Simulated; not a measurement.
Reactions of `F[C](F)(F)[Sn]([Cl])([Cl])[Cl]`.

Program: an electronic-structure code. Geometries: PBE0-D4/def2-TZVP. ΔE: electronic, gas phase. CCSD(T)/CBS is the MP2 limit (def2-TZVPP, def2-QZVPP) plus CCSD(T) − MP2 in def2-TZVPP, frozen cores. This one scheme is used for every species. Functionals use def2-TZVPP. B3LYP here is the variant with VWN-RPA as its local correlation; programs differ in this. def2 core potentials past Kr. For Sn outer-core shells are correlated without core-valence functions, which leaves a few kJ/mol of doubt a bond. Each species was taken in one conformer, which may not be the lowest.

```csv
reaction,CCSD(T)/CBS(def2) (kJ/mol)
`F[C](F)(F)[Sn]([Cl])([Cl])[Cl]` + `C=CF` → `F/C=C/C(F)(F)F` + `[Cl][SnH]([Cl])[Cl]`,-33
`F[C](F)(F)[Sn]([Cl])([Cl])[Cl]` + `CC(C)N` → `CC(C)[NH][Sn]([Cl])([Cl])[Cl]` + `FC(F)F`,-79
`F[C](F)(F)[Sn]([Cl])([Cl])[Cl]` + H–F → `[F][Sn]([Cl])([Cl])[Cl]` + `FC(F)F`,?
`F[C](F)(F)[Sn]([Cl])([Cl])[Cl]` + `OBCl` → `FC(F)(F)OBCl` + `[Cl][SnH]([Cl])[Cl]`,-6
```

**Question.** Fill in the missing values. (An estimate is asked.)

**Answer.** The calculation gave: `F[C](F)(F)[Sn]([Cl])([Cl])[Cl]` + H–F → `[F][Sn]([Cl])([Cl])[Cl]` + `FC(F)F`: -99.4 kJ/mol.

Largest T1 diagnostic: 0.012, for `F[C](F)(F)[Sn]([Cl])([Cl])[Cl]`.

Wall times of runs on species here: PBE0-D4/def2-TZVP vibrational analysis (10 runs), 1.2 s to 2.9 min each. They ran on 2 to 4 threads of AMD EPYC 7R13 or Arm Neoverse V2 (where recorded), plus one NVIDIA H100 GPU for 3 of the runs. Some shared hosts and GPUs; development build.
